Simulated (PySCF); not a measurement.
The aim was a calculation of C7H15S (SMILES C[C](C)SC(C)(C)C), doublet, geometry from GFN2-xTB with PySCF with R2SCAN/STO-3G.

PySCF was given this input:
```python
from pyscf import gto, scf, dft

mol = gto.Mole()
mol.atom = '''
    C     2.53931107    1.23454430   -0.36407275
    C     1.58833213    0.14022730   -0.03151812
    C     1.99857434   -1.26684443   -0.29454751
    S     0.19736028    0.53680713    0.88264592
    C    -1.31331415   -0.14833590   -0.04348136
    C    -1.19778917    0.26936125   -1.49895296
    C    -1.40670294   -1.65735711    0.10896702
    C    -2.49076052    0.53498104    0.63736467
    H     2.11068103    2.20261739   -0.11921912
    H     2.78066924    1.21537122   -1.43071290
    H     3.48301943    1.12487421    0.17881211
    H     3.08135614   -1.36291779   -0.19711890
    H     1.74079591   -1.58560538   -1.31077506
    H     1.52427942   -1.95145380    0.40525969
    H    -2.06983731   -0.07389127   -2.05410738
    H    -1.13801334    1.35256992   -1.58042535
    H    -0.30718246   -0.15828216   -1.95442703
    H    -1.32576456   -1.94058082    1.15635471
    H    -2.36901801   -2.00439566   -0.26661464
    H    -0.62387297   -2.15932212   -0.45245735
    H    -3.42372128    0.23445199    0.16315982
    H    -2.53043025    0.26199482    1.68942820
    H    -2.39662999    1.61619635    0.56795422
'''
mol.basis = 'sto-3g'
mol.spin = 1
mol.verbose = 5
mol.build()

mf = dft.UKS(mol)
mf.xc = 'r2scan'
mf.grids.level = 0
mf.kernel()
```

What the program printed (banner, timings and long lists left out):

```
PySCF version 2.14.0

[INPUT] verbose = 5
[INPUT] max_memory = 4000
[INPUT] num. atoms = 23
[INPUT] num. electrons = 73
[INPUT] charge = 0
[INPUT] spin (= nelec alpha-beta = 2S) = 1
[INPUT] symmetry False subgroup None
[INPUT] Mole.unit = angstrom
[INPUT] Symbol           X                Y                Z      unit          X                Y                Z       unit  Magmom
[...]
[INPUT] ---------------- BASIS SET ----------------
[INPUT] l, kappa, [nprim/nctr], expnt,             c_1 c_2 ...
[INPUT] S
[...]
                                97.1095183        0.5353281423
                                26.28162542       0.4446345422
[...]
                                7.745117521       0.3995128261
                                2.518952599       0.7001154689
[...]
                                0.5661400518      0.2255954336
                                0.2215833792      0.900398426
[...]
                                7.745117521       0.6076837186
                                2.518952599       0.3919573931
[...]
                                0.5661400518      0.5951670053
                                0.2215833792      0.462001012
[INPUT] H
[...]
                                0.62391373        0.53532814
                                0.1688554         0.44463454
[INPUT] C
[...]
                                13.045096         0.53532814
                                3.5305122         0.44463454
[...]
                                0.6834831         0.39951283
                                0.2222899         0.70011547
[...]
                                0.6834831         0.60768372
                                0.2222899         0.39195739

nuclear repulsion = 486.250641407401
number of shells = 41
number of NR pGTOs = 177
number of NR cGTOs = 59
basis = sto-3g
ecp = {}

******** <class 'pyscf.dft.uks.UKS'> ********
method = UKS
initial guess = minao
damping factor = 0
level_shift factor = 0
DIIS = <class 'pyscf.scf.diis.CDIIS'>
diis_start_cycle = 1
diis_space = 8
diis_damp = 0
SCF conv_tol = 1e-09
SCF conv_tol_grad = None
SCF max_cycles = 50
direct_scf = True
direct_scf_tol = 1e-13
number electrons alpha = 37  beta = 36
XC library pyscf.dft.libxc version 7.1.2
    S. Lehtola, C. Steigemann, M. J. T. Oliveira, and M. A. L. Marques,  SoftwareX 7, 1–5 (2018)
XC functionals = r2scan
    J. W. Furness, A. D. Kaplan, J. Ning, J. P. Perdew, and J. Sun,  J. Phys. Chem. Lett. 11, 8208–8215 (2020)
[...]
cycle= 11 E= -666.139057613416  delta_E= -2.2e-10  |g|= 6.21e-06  |ddm|= 3.5e-05
  alpha mo_energy =
[-8.73911697e+01 -9.87878866e+00 -9.85110470e+00 -9.85009532e+00
 -9.84944912e+00 -9.84566022e+00 -9.84467241e+00 -9.81136312e+00
 -7.50941289e+00 -5.43429668e+00 -5.42580409e+00 -5.41177237e+00
 -7.55851941e-01 -7.16184483e-01 -6.25078089e-01 -6.24207324e-01
 -6.16911234e-01 -6.00732474e-01 -4.86837022e-01 -4.34967617e-01
 -3.89342134e-01 -3.79977137e-01 -3.75839856e-01 -3.60766149e-01
 -3.45767566e-01 -3.39632655e-01 -3.28153425e-01 -3.23273963e-01
 -3.17555581e-01 -3.04044041e-01 -2.77117480e-01 -2.67986887e-01
 -2.65302084e-01 -2.38431175e-01 -1.90141968e-01 -1.09256555e-01
 -4.03447248e-02  1.80248362e-01  2.65820971e-01  3.58582413e-01
  3.59189036e-01  3.85303931e-01  3.86300826e-01  4.17408283e-01
  4.25578766e-01  4.33832350e-01  4.36071311e-01  4.39674166e-01
  4.54969450e-01  4.66212810e-01  4.69521132e-01  4.75567169e-01
  4.81505431e-01  4.91021382e-01  4.94591278e-01  5.12463540e-01
  5.18640022e-01  5.45717493e-01  5.54897088e-01]
  beta  mo_energy =
[-8.73908013e+01 -9.87783077e+00 -9.85115255e+00 -9.85009307e+00
 -9.84950387e+00 -9.84630842e+00 -9.84536983e+00 -9.80250101e+00
 -7.50915515e+00 -5.43447042e+00 -5.42599648e+00 -5.41029039e+00
 -7.51241036e-01 -6.98831914e-01 -6.24896162e-01 -6.23995046e-01
 -6.16635102e-01 -5.98015412e-01 -4.77905099e-01 -4.22411989e-01
 -3.84042221e-01 -3.77214159e-01 -3.75025225e-01 -3.48439946e-01
 -3.43237480e-01 -3.35399136e-01 -3.27504351e-01 -3.22576551e-01
 -3.14389308e-01 -3.03944887e-01 -2.73024843e-01 -2.66445258e-01
 -2.64007703e-01 -2.32020891e-01 -1.77948270e-01 -8.20011834e-02
  6.00476253e-02  1.98482828e-01  2.90759930e-01  3.59664976e-01
  3.60547437e-01  3.88357388e-01  4.03133979e-01  4.21184187e-01
  4.29061031e-01  4.35650361e-01  4.37154302e-01  4.40593394e-01
  4.63349200e-01  4.69570908e-01  4.71064645e-01  4.79098745e-01
  4.83989237e-01  4.94898017e-01  4.98179584e-01  5.14562237e-01
  5.22538126e-01  5.61691181e-01  5.68056377e-01]
multiplicity <S^2> = 0.75765467  2S+1 = 2.0076401
nelec by numeric integration = [36.99497971 35.99539283]
E1 = -1880.3078030112965  E2 = 727.9181039904648  Ecoul = 797.341788556987  Exc = -69.42368456652223
Extra cycle  E= -666.139057613431  delta_E= -1.5e-11  |g|= 5.46e-06  |ddm|= 1.7e-05
converged SCF energy = -666.139057613431  <S^2> = 0.75765467  2S+1 = 2.0076401
```

Why isn't this the intended calculation, and what should change?

grids.level = 0 is too coarse. The run ends without an error, but with the wrong result: -666.13906 Eh against -666.06458 Eh for the correct input (-46.74 kcal/mol). Signs: electrons on the grid 72.990 in place of 73.000. Mend: leave the default.
```diff
 mf.xc = 'r2scan'
-mf.grids.level = 0
 mf.kernel()
```
